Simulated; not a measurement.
Species: the silver ion Ag+. Configuration: [Kr] 4d10. All-electron calculation, non-relativistic Kohn-Sham, PBE, spin-polarised, spherical densities, point nucleus; relativity is left out, which matters for an element this heavy. Program: a radial shooting solver on a logarithmic mesh with Libxc functionals.

Normalised radial functions P(r) = r R(r), r in bohr:

r              4p
0.003555   0.0055
0.005345   0.0120
0.007975   0.0251
0.0119     0.0509
0.01775    0.0986
0.02648    0.1777
0.0395     0.2868
0.05892    0.3858
0.08861    0.3634
0.1322     0.0832
0.1972    -0.3951
0.2942    -0.6033
0.4389    -0.0569
0.6547     0.8489
0.9768     1.1098
1.469      0.6240
2.191      0.1734
3.269      0.0207
4.877      0.0008

4p: eigenvalue -64.711 eV, 2 radial nodes at r = 0.143, 0.450 bohr, <r> = 1.02 bohr, 90 % of the charge inside 1.50 bohr.

Time and hardware: the run behind this took 0.4 s (wall time) on one thread (processor not recorded).
